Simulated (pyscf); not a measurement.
F–W(F)(=S)=S → cyclic F₂S₂W (SMILES [F][W]1([F])[S][S]1) [singlet], a ring closure (singlet surface; none broken, S–S formed). Optimised with ωB97X-D3(BJ)/def2-SVP in PySCF. Energies in kJ/mol from the reactant's lowest minimum found.

Small-basis levels: PySCF, no dispersion term, spherical d functions. AM1 to PM7: differences of heats of formation from MOPAC. GFN2-xTB: tblite. Cost: rough CPU time at the saddle relative to B3LYP/6-31G*+LANL2DZ, from one job on a shared machine.

```
level                   barrier  reaction energy        cost
----------------------  -------  ---------------  ----------
MP2/6-31G*+LANL2DZ        428.8                –         0.2
SVWN5/6-31G*+LANL2DZ      267.1           +241.2           1
PBE/6-31G*+LANL2DZ          ___           +239.2           1
B3LYP/LANL2DZ             297.4                –         0.7
PBE/def2-SVP                ___           +237.1           2
GFN2-xTB                  206.0           +189.7           –
PM7                       287.4           +260.0           –
ωB97M-D3(BJ)/def2-TZVP      ___           +177.9           –
```

**Question.** Fill in the missing entries.

**Answer.** 
- PBE/6-31G*+LANL2DZ, barrier: 266.1
- PBE/def2-SVP, barrier: 265.5
- ωB97M-D3(BJ)/def2-TZVP, barrier: 271.0

Against the last row the barrier runs from -65.1 (GFN2-xTB) to +157.7 kJ/mol (MP2/6-31G*+LANL2DZ). All barriers are single points on the ωB97X-D3(BJ)/def2-SVP saddle. No reaction energy is given for MP2/6-31G*+LANL2DZ and B3LYP/LANL2DZ, where the ring's SCF may have settled on a higher solution. ωB97M-D3(BJ)/def2-TZVP has limits of its own. One saddle was located; it need not be the lowest between these sides. 2 of the closed-shell references are unstable towards spin polarisation; treat their single-reference values with care. Tungsten carries the def2 core potential in the def2 rows and the LANL2DZ one in the LANL2DZ rows, without spin-orbit coupling.
